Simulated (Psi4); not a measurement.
H$_{6}$Ga$_{2}$, singlet, at the geometry of the source list.

Psi4 was given this input:
```
memory 2 GB

molecule {
0 1
  Ga    1.31930000   -0.00000000    0.00000000
  Ga   -1.31930000   -0.00000000    0.00000000
  H     0.00000000    1.25700000   -0.00000000
  H     2.04980000    0.00000000    1.36690000
  H     2.04980000    0.00000000   -1.36690000
  H     0.00000000   -1.25700000   -0.00000000
  H    -2.04980000    0.00000000    1.36690000
  H    -2.04980000    0.00000000   -1.36690000
}

set basis 6-31g*
set scf_type pk
set puream true
set d_convergence 1e-8
set dft_radial_points 99
set dft_spherical_points 590

energy('b3lyp')
print_variables()
```

### Question
What does this run give for the total energy, dipole moment, number of basis functions, nuclear repulsion energy?

### Answer

```
Quantity                           Value
-------------------------  -------------
total energy               -3852.8168 Eh
dipole moment                     0.00 D
number of basis functions             76
nuclear repulsion energy     291.7269 Eh
```

### Question
Roughly what does it cost on one core?

### Answer
very roughly 11 core-seconds.
